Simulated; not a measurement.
Consider the ligand exchange at the Si–N bond: `FC/C=N\[SiH3]` + `C=CCN` → `C=CCN[SiH3]` + `N=CCF`.

Calculated with an electronic-structure code (gas phase, PBE0-D4/def2-TZVP geometries, no zero-point term in ΔE). CCSD(T)/CBS adds triple-zeta CCSD(T) − MP2 to the extrapolated MP2 energy (def2 sets, frozen cores). DFT in def2-TZVPP. B3LYP here is the variant with VWN-RPA as its local correlation; programs differ in this. One conformer a species, not always the lowest.

| level | ΔE (kJ/mol) | difference from CCSD(T)/CBS |
| --- | --- | --- |
| PBE-D4 | -25.4 | 1.9 |
| r2SCAN-D4 | -24.9 | 2.4 |
| PBE0-D4 | -26.5 | 0.8 |
| B3LYP-D4 | -25.2 | 2.1 |
| ωB97X-V | -26.4 | 0.9 |
| ωB97M-V | -25.9 | 1.4 |
| B2PLYP | -25.6 | 1.7 |
| PBE | -25.1 | 2.2 |
| r2SCAN | -24.6 | 2.7 |
| PBE0 | -26.1 | 1.2 |
| B3LYP | -24.8 | 2.5 |
| HF/def2-TZVPP | -25.9 | 1.4 |
| MP2/def2-TZVPP | -27.2 | 0.1 |
| SCS-MP2/def2-TZVPP | -27.2 | 0.1 |
| CCSD/def2-TZVPP | -28.3 | -1.0 |
| CCSD(T)/def2-TZVPP | -28.1 | -0.8 |
| HF/def2-QZVPP | -25.8 | 1.5 |
| MP2/def2-QZVPP | -26.7 | 0.6 |
| SCS-MP2/def2-QZVPP | -26.8 | 0.5 |
| HF/CBS(def2) | -25.8 | 1.5 |
| MP2/CBS(def2) | -26.4 | 0.9 |
| CCSD/CBS(def2) | -27.4 | -0.1 |
| CCSD(T)/CBS | -27.3 | 0 |

Largest T1 diagnostic among the species: 0.013.

CCSD(T)/CBS has its own doubt, a few kJ/mol and more with outer-core shells, so smaller differences from it don't rank the levels.

Wall-clock times of runs on species here (8 to 14 atoms): PBE-D4/def2-TZVPP single point (4 runs), 2 to 3.4 s each; r2SCAN-D4/def2-TZVPP single point (4 runs), 3.1 to 6.5 s each; MP2/def2-QZVPP single point (4 runs), 16 to 49 s each; CCSD(T)/def2-TZVPP single point (4 runs), 53 s to 5.4 min each. They ran on 2 to 4 threads of Arm Neoverse V2 (where recorded). Some hosts were shared, and the program was a development build.
